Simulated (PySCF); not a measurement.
## [Ra(H2O)6]2+ at several levels of theory

Computed with PySCF 2.14.0 (density fitting, no spin-orbit coupling) at the geometry relaxed with PBE:

```xyz
19
[Ra(H2O)6]2+ (singlet)
Ra    0.0000    0.0000    0.0000
O     0.0070   -0.0013    2.8274
H     0.7748   -0.0143    3.4343
H    -0.7578    0.0112    3.4381
O    -0.0070    0.0013   -2.8274
H     0.7578    0.0105   -3.4381
H    -0.7748   -0.0074   -3.4343
O     2.8265   -0.0070   -0.0070
H     3.4334   -0.7748    0.0107
H     3.4371    0.7578   -0.0277
O     0.0070    2.8270    0.0013
H     0.0026    3.4354    0.7678
H     0.0144    3.4360   -0.7648
O    -2.8265    0.0070    0.0070
H    -3.4333    0.7748    0.0284
H    -3.4372   -0.7577   -0.0113
O    -0.0070   -2.8270   -0.0013
H     0.0012   -3.4361    0.7647
H    -0.0182   -3.4353   -0.7678
```

```json
{"level": "PBE", "basis": "Ra CRENBL with ECP78, O def2-SVP, H def2-SVP", "state": "singlet", "HOMO (eV)": "-14.60", "gap (eV)": "6.54", "charge on Ra1 (e)": "1.05", "dipole about the centre of mass (D)": "0.00", "largest force component (eV/Å)": "0.01"}
{"level": "HF", "basis": "the same", "state": "singlet", "HOMO (eV)": "-21.52", "gap (eV)": "16.65", "charge on Ra1 (e)": "1.46", "dipole about the centre of mass (D)": "0.00", "largest force component (eV/Å)": "2.12"}
{"level": "TPSS", "basis": "the same", "state": "singlet", "HOMO (eV)": "-14.74", "gap (eV)": "6.92", "charge on Ra1 (e)": "1.13", "dipole about the centre of mass (D)": "0.00", "largest force component (eV/Å)": "0.09"}
{"level": "TPSSh", "basis": "the same", "state": "singlet", "HOMO (eV)": "-15.50", "gap (eV)": "7.97", "charge on Ra1 (e)": "1.18", "dipole about the centre of mass (D)": "0.00", "largest force component (eV/Å)": "0.35"}
{"level": "PBE", "basis": "Ra CRENBL with ECP78, O def2-TZVP, H def2-TZVP", "state": "singlet", "HOMO (eV)": "-14.93", "gap (eV)": "6.68", "charge on Ra1 (e)": "1.59", "dipole about the centre of mass (D)": "0.00", "largest force component (eV/Å)": "0.42"}
```

Charges are Mulliken's, which hang on the basis. The relaxation used the grid (50, 194), these runs (75, 302) or, all-electron (x2c bases, spin-free X2C Hamiltonian), (99, 590).

(1) What does PBE0 with Ra CRENBL with ECP78, O def2-SVP, H def2-SVP give here?

Answers

(1) state singlet, HOMO (eV) -16.54, gap (eV) 9.28, charge on Ra1 (e) 1.20, dipole about the centre of mass (D) 0.00, largest force component (eV/Å) 0.67. Time: 12 s on 4 threads of Arm Neoverse V1, with other jobs on the host, from an already converged density.
